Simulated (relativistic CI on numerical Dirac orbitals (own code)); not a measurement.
## Forbidden lines of Cm⁸⁶⁺

These numbers are calculated, not measured: Dirac-Coulomb-Breit CI, KLI orbitals optimised for each configuration, QED by a radiative potential, unscaled Slater integrals (own radial code, finite nucleus).

Configuration list (outside the closed core 1s2): 2s²2p⁶, 2s²2p⁵3s, 2s²2p⁵3p, 2s²2p⁵3d, 2s2p⁶3s, 2s2p⁶3p, 2s2p⁶3d, 2s²2p⁵4s, 2s²2p⁵4p, 2s²2p⁵4d, 2s²2p⁵4f, 2s²2p⁴3s², 2s²2p⁴3s3p, 2s²2p⁵5s, 2s²2p⁴3s3d, 2s²2p⁵5p, 2s²2p⁴3p², 2s²2p⁵5d, 2s²2p⁵5f, 2s²2p⁵5g, 2s²2p⁴3p3d, 2s2p⁶4s, 2s2p⁵3s², 2s2p⁶4p, 2s²2p⁴3d², 2s2p⁶4d, 2s2p⁶4f, 2s2p⁵3s3p, 2s2p⁵3s3d, 2s2p⁵3p², 2s2p⁵3p3d, 2s2p⁶5s, 2s2p⁶5p, 2s2p⁶5d, 2s2p⁶5f, 2s2p⁶5g. Levels of other configurations are missing.

| λ vac (Å) | Lower | Upper | Type | A (s⁻¹) | E lower (eV) | E upper (eV) |
| --- | --- | --- | --- | --- | --- | --- |
| 0.4637 | 2s²2p⁶ ¹S0 [1] | 2s2p⁶4d ¹D2 [117] | E2 | 1.94e+13 | 0.0 | 26740.7 |
| 0.4762 | 2s²2p⁶ ¹S0 [1] | 2s²2p⁵4f ³F2 [109] | E2 | 2.30e+13 | 0.0 | 26038.8 |
| 0.4809 | 2s²2p⁶ ¹S0 [1] | 2s²2p⁵4p ³D2 [99] | E2 | 2.91e+12 | 0.0 | 25779.4 |
| 0.5259 | 2s²2p⁶ ¹S0 [1] | 2s²2p⁵5f ¹D2 [83] | E2 | 2.79e+13 | 0.0 | 23577.1 |
| 0.5727 | 2s²2p⁶ ¹S0 [1] | 2s2p⁶3d ¹D2 [61] | E2 | 6.77e+13 | 0.0 | 21647.7 |
| 0.5808 | 2s²2p⁶ ¹S0 [1] | 2s2p⁶3d ³D2 [59] | E2 | 3.99e+13 | 0.0 | 21348.9 |
| 0.5835 | 2s²2p⁶ ¹S0 [1] | 2s²2p⁵4f ¹D2 [55] | E2 | 4.31e+13 | 0.0 | 21250.0 |
| 0.5936 | 2s²2p⁶ ¹S0 [1] | 2s²2p⁵3d ³P°2 [34] | M2 | 4.67e+11 | 0.0 | 20886.0 |
| 0.6088 | 2s²2p⁶ ¹S0 [1] | 2s²2p⁵3p ³D2 [28] | E2 | 5.00e+12 | 0.0 | 20363.9 |
| 0.7725 | 2s²2p⁶ ¹S0 [1] | 2s²2p⁵3d ¹D°2 [15] | M2 | 1.12e+12 | 0.0 | 16048.9 |
| 0.7977 | 2s²2p⁶ ¹S0 [1] | 2s²2p⁵3p ³P2 [8] | E2 | 4.79e+12 | 0.0 | 15542.7 |
| 0.8751 | 2s²2p⁶ ¹S0 [1] | 2s²2p⁵3p ³P1 [5] | M1 | 5.48e+11 | 0.0 | 14167.8 |
| 0.8751 | 2s²2p⁶ ¹S0 [1] | 2s²2p⁵3p ³D2 [4] | E2 | 4.51e+12 | 0.0 | 14167.6 |
| 2.5287 | 2s²2p⁵3p ³P1 [5] | 2s²2p⁵3p ³P0 [21] | M1 | 9.51e+11 | 14167.8 | 19070.9 |
| 2.5553 | 2s²2p⁵3d ³F°4 [14] | 2s²2p⁵3d ³F°3 [35] | M1 | 6.07e+11 | 16037.2 | 20889.3 |
| 2.5624 | 2s²2p⁵3d ³F°3 [11] | 2s²2p⁵3d ³F°2 [32] | M1 | 6.61e+11 | 15755.0 | 20593.6 |
| 2.5632 | 2s²2p⁵3d ¹D°2 [15] | 2s²2p⁵3d ³P°2 [34] | M1 | 3.63e+11 | 16048.9 | 20886.0 |
| 2.5686 | 2s²2p⁵3d ³D°3 [16] | 2s²2p⁵3d ³F°3 [35] | M1 | 2.61e+11 | 16062.3 | 20889.3 |
| 2.5706 | 2s²2p⁵3p ³D2 [4] | 2s²2p⁵3p ³D1 [20] | M1 | 7.80e+11 | 14167.6 | 18990.8 |
| 2.5707 | 2s²2p⁵3s ¹P°1 [3] | 2s²2p⁵3s ³P°0 [18] | M1 | 9.38e+11 | 13949.1 | 18772.1 |

Terms are leading LS components. Brackets give the number of a level in order of energy, since labels repeat. The list gives strong lines, with weight on those to low levels, among the lowest 121 of 838 levels, so that lines to higher ones, which can be the strongest, are missing. Levels whose partners in the same complex of configurations lie outside the list can be far off, and so can their lines. Rates are taken at the computed energies, electric ones in the length gauge.

At this charge energies of transitions that change n are usually good to better than 1 %, and those within a shell (Δn = 0) to a few per cent.

LS names give the leading component of a level, which can be under half, so a name can repeat, a term be missing and a line seem to break the LS rules.

The calculation behind this took 2.2 s of wall time on one thread (processor not recorded).
